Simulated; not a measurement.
Consider the redistribution: `[CH3][Al]([F])[SiH2]F` + `C[O][SnH]([OH])[Cl]` → `C[O][Al]([CH3])[F]` + `[OH][SnH]([Cl])[SiH2]F`.

Computed with an electronic-structure code on PBE0-D4/def2-TZVP structures; ΔE is electronic, products minus reactants. CBS: MP2 limit from def2 TZ/QZ plus the TZ coupled-cluster correction, frozen cores. Functionals use def2-TZVPP. B3LYP here is the variant with VWN-RPA as its local correlation; programs differ in this. def2 core potentials past Kr. For Sn outer-core shells are correlated without core-valence functions, which leaves a few kJ/mol of doubt a bond. Each species was taken in one conformer, which may not be the lowest.

```
             level  ΔE (kJ/mol)
             B3LYP       -144.6
SCS-MP2/def2-QZVPP       -141.0
```

What does CCSD(T)/CBS give? (Best estimate.)

The program gave: -135.9 kJ/mol. The listed levels differ from it by -8.7, -5.1 kJ/mol.

Largest T1 diagnostic among the species: 0.013.

From PBE to PBE0 (25 % exact exchange), in def2-TZVPP and without D4, ΔE moves by −5.3 kJ/mol.

CCSD(T)/CBS has its own doubt, a few kJ/mol and more with outer-core shells, so smaller differences from it don't rank the levels.

Wall-clock times of runs on species here (9 to 11 atoms): PBE0-D4/def2-TZVPP single point (4 runs), 1.9 to 7.5 s each on 2 to 4 threads; PBE0-D4/def2-TZVP vibrational analysis, 1.7 min on 4 threads. They ran on various AMD EPYC, Arm Neoverse and Intel Xeon processors. The hosts were shared, so the times are rough. The program was a development build.
